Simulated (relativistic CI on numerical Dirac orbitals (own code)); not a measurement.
## Energy levels of Sg28+

These numbers are calculated, not measured: Dirac-Coulomb-Breit CI, orbitals from a KLI potential per configuration, model QED, unscaled Slater integrals (own radial code, finite nucleus).

Configuration list (outside the closed core [Kr] 4d10 4f14): 5s²5p⁶5d¹⁰, 5s²5p⁶5d⁹5f, 5s²5p⁶5d⁹6s, 5s²5p⁶5d⁹5g, 5s²5p⁵5d¹⁰5f, 5s²5p⁶5d⁹6p, 5s²5p⁵5d¹⁰5g, 5s5p⁶5d¹⁰5f, 5s²5p⁶5d⁹6d, 5s²5p⁵5d¹⁰6s, 5s²5p⁶5d⁹7s, 5s²5p⁶5d⁹6f, 5s5p⁶5d¹⁰5g, 5s²5p⁵5d¹⁰6p, 5s²5p⁶5d⁹7p, 5s²5p⁶5d⁹6g, 5s²5p⁶5d⁹7d, 5p⁶5d¹⁰5f², 5p⁶5d⁹5f³, 5p⁶5d⁹5f²6s, 5p⁶5d⁹5f²5g, 5p⁵5d¹⁰5f³, 5p⁶5d⁹5f²6p, 5p⁵5d¹⁰5f²5g. Double excitations out of closed p, d and f shells are left out; levels of such configurations are missing from the list, as are those of other unlisted configurations, and high levels can miss mixing partners. These lack a partner that the ground configuration has and come out too high: 5s²5p⁶5d⁹6d, 5s²5p⁵5d¹⁰6s, 5s²5p⁶5d⁹7s, 5s²5p⁶5d⁹6f, 5s²5p⁵5d¹⁰6p.

```
No.  Configuration  Term  J   E (eV)    %  Next component (%)  Lifetime (s)
  1     5s²5p⁶5d¹⁰    ¹S  0    0.000  100                                  
  2    5s²5p⁶5d⁹5f   ³P°  0  169.187  100                                  
  3    5s²5p⁶5d⁹5f   ³P°  1  171.407   77              23 ³D°      6.40e-09
  4    5s²5p⁶5d⁹5f   ³H°  5  174.437   57              39 ¹H°              
  5    5s²5p⁶5d⁹5f   ³D°  2  174.791   53              25 ³P°      1.79e-04
  6    5s²5p⁶5d⁹5f   ³F°  3  176.853   58              22 ³D°      6.77e-03
  7    5s²5p⁶5d⁹5f   ³G°  4  177.352   49              23 ¹G°      1.40e-02
  8    5s²5p⁶5d⁹5f   ³H°  6  178.753  100                          1.86e-03
  9    5s²5p⁶5d⁹5f   ¹D°  2  179.760   52              28 ³P°      1.36e-05
 10    5s²5p⁶5d⁹5f   ³F°  4  182.462   65              31 ¹G°      8.16e-04
 11    5s²5p⁶5d⁹5f   ³G°  5  183.836   81              18 ¹H°      5.12e-04
 12    5s²5p⁶5d⁹5f   ³D°  3  184.745   44              44 ¹F°      1.97e-04
 13    5s²5p⁶5d⁹6s    ³D  3  186.819  100                          7.98e-06
 14    5s²5p⁶5d⁹6s    ¹D  2  188.100   56               44 ³D      3.34e-08
 15    5s²5p⁶5d⁹5f   ³D°  1  189.150   74              21 ³P°      3.44e-12
 16    5s²5p⁶5d⁹5f   ³H°  4  199.153   80              16 ¹G°      7.92e-06
 17    5s²5p⁶5d⁹5f   ¹D°  2  200.561   45              41 ³F°      4.44e-06
 18    5s²5p⁶5d⁹5f   ³D°  2  204.197   47              33 ³P°      2.54e-06
 19    5s²5p⁶5d⁹5f   ³G°  3  204.498   71              21 ¹F°      3.95e-06
 20    5s²5p⁶5d⁹5f   ¹H°  5  206.320   43              42 ³H°      6.67e-06
 21    5s²5p⁶5d⁹5f   ³F°  3  208.510   35              34 ³D°      9.30e-07
 22    5s²5p⁶5d⁹5f   ³G°  4  208.965   47              30 ¹G°      5.44e-06
 23    5s²5p⁶5d⁹6s    ³D  1  212.407  100                          4.31e-07
 24    5s²5p⁶5d⁹6s    ³D  2  213.320   56               44 ¹D      2.61e-08
 25    5s²5p⁶5d⁹6p   ³P°  2  230.596   52              33 ³D°      4.70e-11
 26    5s²5p⁶5d⁹6p   ³F°  3  231.516   46              33 ¹F°      4.42e-11
 27    5s²5p⁶5d⁹5f   ¹P°  1  233.520   92               4 ³D°      1.19e-13
 28    5s²5p⁶5d⁹6p   ³F°  2  256.498   77              18 ¹D°      4.45e-11
 29    5s²5p⁶5d⁹6p   ³D°  1  259.162   47              30 ¹P°      3.96e-13
 30    5s²5p⁶5d⁹6p   ³F°  4  290.451  100                          3.51e-12
```

Energies count from the lowest computed level; ° marks odd parity; lifetimes are radiative, by E1, M1, E2, M2, E3 decay to levels of this space only; some are left blank where a channel outside the calculation adds to the decay or the decay crosses a small, uncertain gap.

The mean weight of the leading LS term, summed over parents, in these 30 levels is 67 %, and that of the leading jj configuration (from the same eigenvectors) 95 %, so jj coupling describes them better and the LS labels are nominal.

At this charge energies of transitions that change n are usually good to better than 1 %, and those within a shell (Δn = 0) to a few per cent.

LS names give the leading component of a level, which can be under half, so a name can repeat, a term be missing and a line seem to break the LS rules.

Cost: the run behind this needed 4.8 s of wall time on one thread of Intel Xeon 6975P-C (Granite Rapids). The host was shared, so the time is rough.
